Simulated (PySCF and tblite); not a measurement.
The numbers below are computed, except where a source is named.
5 constitutional isomers of C₄H₃ClS₂:

```
isomer                                       SMILES
     A  [SH:1][c:2]1[cH:3][s:4][c:5]([Cl:6])[cH:7]1
     B  [SH:1][c:2]1[cH:3][cH:4][c:5]([Cl:6])[s:7]1
     C    [SH:1][c:2]1[cH:3][s:4][cH:5][c:6]1[Cl:7]
     D  [SH:1][c:2]1[cH:3][c:4]([Cl:5])[cH:6][s:7]1
     E    [SH:1][c:2]1[s:3][cH:4][cH:5][c:6]1[Cl:7]
```

Protocol: conformer search, at most 5 conformers an isomer, GFN2-xTB geometries, energies PBE0/def2-SVP (IEF-PCM, acetonitrile) (D3(BJ) added where defined), GIAO shieldings wB97X-D/pcSseg-1 (IEF-PCM, acetonitrile), weights at 298.15 K with GFN2-xTB thermal terms. Programs: PySCF with density fitting and tblite.

Q: What shifts does each isomer give (ppm)?

A: 
A: ¹H (against TMS): 7.04 (H7, 1H), 6.89 (H3, 1H). ¹³C (against TMS): 149.4 (C5), 135.6 (C2), 135.3 (C7), 127.9 (C3).

B: ¹H (against TMS): 7.08 (H4, 1H), 6.99 (H3, 1H). ¹³C (against TMS): 146.4 (C2), 142.3 (C5), 136.8 (C4), 130.7 (C3).

C: ¹H (against TMS): 7.51 (H5, 1H), 7.21 (H3, 1H). ¹³C (against TMS): 137.0 (C5), 136.0 (C2), 133.8 (C6), 129.5 (C3).

D: ¹H (against TMS): 7.04 (H6, 1H), 6.97 (H3, 1H). ¹³C (against TMS): 148.8 (C2), 135.9 (C4), 131.5 (C3), 131.3 (C6).

E: ¹H (against TMS): 7.30 (H4, 1H), 7.15 (H5, 1H). ¹³C (against TMS): 143.5 (C2), 135.6 (C5), 134.0 (C4), 131.9 (C6). H not on carbon is left out.

Other tautomers (keto or thione forms) aren't considered and may dominate. H on N, O and S are left out: they exchange, and hydrogen bonds move them by several ppm. Shifts are unscaled: against experiment ¹³C can be off by 15 ppm or more and ¹H by 0.8 ppm. The minima are those of GFN2-xTB; planar forms about aryl–S or allylic bonds may be saddles in DFT.

The calculation behind this (10 atoms in its input) needed 5 min of wall time on one thread of Arm Neoverse V1, with a peak memory of 0.85 GiB. The host was shared with other jobs, which can slow a run.
